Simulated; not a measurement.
System: B$_{2}$H$_{6}$, charge 0, multiplicity 1. 
Coordinates optimised at B3LYP-D3(BJ)/def2-TZVP:
```xyz
8

B      0.8790     0.0024     0.0017
B     -0.8790    -0.0024    -0.0017
H     -0.0027     0.9741    -0.0040
H      1.4545     0.0082     1.0391
H      1.4585    -0.0002    -1.0335
H      0.0027    -0.9741     0.0040
H     -1.4585     0.0002     1.0335
H     -1.4545    -0.0082    -1.0391
```

Basis-set convergence of Hartree-Fock and CCSD correlation energies (hartree) with the program. Valence correlation only, unless marked. Spin-orbit coupling is left out. Non-relativistic.

```
basis       functions       E(HF)  E(corr, CCSD)
----------  ---------  ----------  -------------
def2-SVP           58   -52.77821       -0.25713
def2-TZVPP        146  (withheld)     (withheld)
```

Q: What belongs in the gaps?

A: 
- def2-TZVPP, E(HF): -52.83612
- def2-TZVPP, E(corr, CCSD): -0.29918
